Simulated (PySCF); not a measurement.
This PySCF input asks for the NMR shieldings of `C[C@@H]([O][GeH3])OCCBr`, C₄H₁₁BrGeO₂; the geometry comes from GFN2-xTB.

```python
import basis_set_exchange as bse
import numpy as np
from pyscf import gto, dft
from pyscf.prop import nmr

atoms = """
C    -0.616506    2.163810   -0.158971
C    -0.858254    0.800917    0.484572
O    -2.020383    0.240919    0.018971
Ge   -1.928359   -1.294866   -0.870068
O     0.173499   -0.118948    0.178092
C     1.407497    0.061150    0.822476
C     2.226775   -1.200524    0.634186
Br    1.463215   -2.681486    1.631667
H    -1.494472    2.781821    0.001631
H    -0.468225    2.027922   -1.227771
H     0.251758    2.651589    0.276872
H    -0.916848    0.918263    1.584885
H    -3.370653   -1.396452   -1.235295
H    -1.054323   -1.144642   -2.080651
H    -1.482463   -2.409950    0.019290
H     1.958519    0.906514    0.380316
H     1.250552    0.269601    1.891414
H     2.223940   -1.498700   -0.412827
H     3.244926   -1.067686    0.995091
"""
names = dict.fromkeys(["C", "O", "Ge", "Br", "H"], "pcSseg-1")
basis = {el: gto.basis.parse(bse.get_basis(n, elements=[el], fmt="nwchem")) for el, n in names.items()}
mol = gto.M(atom=atoms, basis=basis, charge=0, verbose=0)
mf = dft.RKS(mol, xc="PBE0")
mf.grids.level = 2
mf.grids.alignment = dft.numint.BLKSIZE   # the property module wants whole blocks of grid points
mf.conv_tol = 1e-9
mf.kernel()

calc = nmr.RKS(mf)   # GIAO
C = mf.mo_coeff
Co = C[:, mf.mo_occ > 0]
resp = mf.gen_response(singlet=True, hermi=2)
def vind(x):   # induced exchange potential for any number of trial vectors
    d = np.einsum("pi,xij,qj->xpq", C, 2 * x.reshape(-1, C.shape[1], Co.shape[1]), Co, optimize=True)
    return np.einsum("xpq,pi,qj->xij", resp(d - d.transpose(0, 2, 1)), C, Co, optimize=True).ravel()
mo1, _ = nmr.rhf.solve_mo1(calc, with_cphf=vind)
sigma = calc.kernel(mo1)
for i, s in enumerate(sigma):   # ppm
    w = np.linalg.eigvalsh((s + s.T) / 2)
    print("%2d %-2s iso %8.1f  s11 %8.1f  s22 %8.1f  s33 %8.1f" % (i, mol.atom_pure_symbol(i), w.mean(), *w))
```

Task: What does it print?

Result: 
```
 0 C  iso    162.8  s11    147.7  s22    153.1  s33    187.5
 1 C  iso     83.6  s11     67.6  s22     73.9  s33    109.5
 2 O  iso    270.5  s11    192.4  s22    269.5  s33    349.6
 3 Ge iso   1439.0  s11   1318.2  s22   1383.2  s33   1615.5
 4 O  iso    236.5  s11    156.8  s22    250.4  s33    302.2
 5 C  iso    114.5  s11     96.2  s22    105.6  s33    141.6
 6 C  iso    142.1  s11    113.3  s22    149.3  s33    163.7
 7 Br iso   2309.0  s11   1777.6  s22   2141.2  s33   3008.2
 8 H  iso     30.3  s11     26.1  s22     28.0  s33     36.7
 9 H  iso     30.6  s11     27.3  s22     29.4  s33     35.2
10 H  iso     30.4  s11     25.5  s22     29.8  s33     36.0
11 H  iso     26.5  s11     24.7  s22     25.3  s33     29.6
12 H  iso     27.4  s11     20.2  s22     22.5  s33     39.3
13 H  iso     26.7  s11     20.4  s22     23.3  s33     36.6
14 H  iso     26.4  s11     18.4  s22     23.9  s33     37.1
15 H  iso     27.7  s11     21.7  s22     28.7  s33     32.6
16 H  iso     28.2  s11     23.3  s22     28.8  s33     32.4
17 H  iso     27.9  s11     22.8  s22     26.0  s33     34.8
18 H  iso     28.1  s11     20.6  s22     27.3  s33     36.5
```

These numbers come from an equivalent density-fitted implementation of the same equations, which agrees with the script to about 0.01 ppm for H and up to a few tenths of a ppm for heavy atoms, so last digits may differ.

Relativistic effects, spin–orbit coupling among them, are left out; they matter for Br, Ge and for the light atoms bonded to it.

Size and cost of the density-fitted run: 239 basis functions, 2.3 min wall time on 1 thread of an Arm Neoverse N1, shared host; peak memory 1.2 GiB.
